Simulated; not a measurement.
`CSC(C)F` + `N[SiH](N)O` → `CO[SiH](N)N` + `CC(F)S`  (substitution at a C–S bond)

Calculated with an electronic-structure code (gas phase, PBE0-D4/def2-TZVP geometries, no zero-point term in ΔE). CBS: MP2 limit from def2 TZ/QZ plus the TZ coupled-cluster correction, frozen cores. DFT in def2-TZVPP. B3LYP here is the variant with VWN-RPA as its local correlation; programs differ in this. One conformer a species, not always the lowest.

(1) Is it downhill or uphill in electronic energy at CCSD(T)/CBS, and by how much? (Estimate.)

(2) What do these levels give: r2SCAN-D4, r2SCAN, B3LYP, MP2/def2-TZVPP, HF/def2-QZVPP, HF/CBS(def2)? (An estimate is asked.)

Largest T1 diagnostic among the species: 0.011.

Results:

(1) The program gave: Uphill: ΔE = +13.0 kcal/mol.

(2) The calculation gave: r2SCAN-D4 12.5, r2SCAN 12.5, B3LYP 10.9, MP2/def2-TZVPP 13.6, HF/def2-QZVPP 9.2, HF/CBS(def2) 9.2 kcal/mol.

In def2-TZVPP, CCSD(T) changes the Hartree–Fock value by +2.7 kcal/mol (the triples alone add +0.4 kcal/mol) and MP2 changes it by +4.4 kcal/mol.

Wall times of runs on species here: PBE0-D4/def2-TZVP vibrational analysis (2 runs), 2.7 to 4.3 min each. They ran on 2 threads of Intel Xeon at 2.5 GHz (where recorded). Some shared hosts; development build.
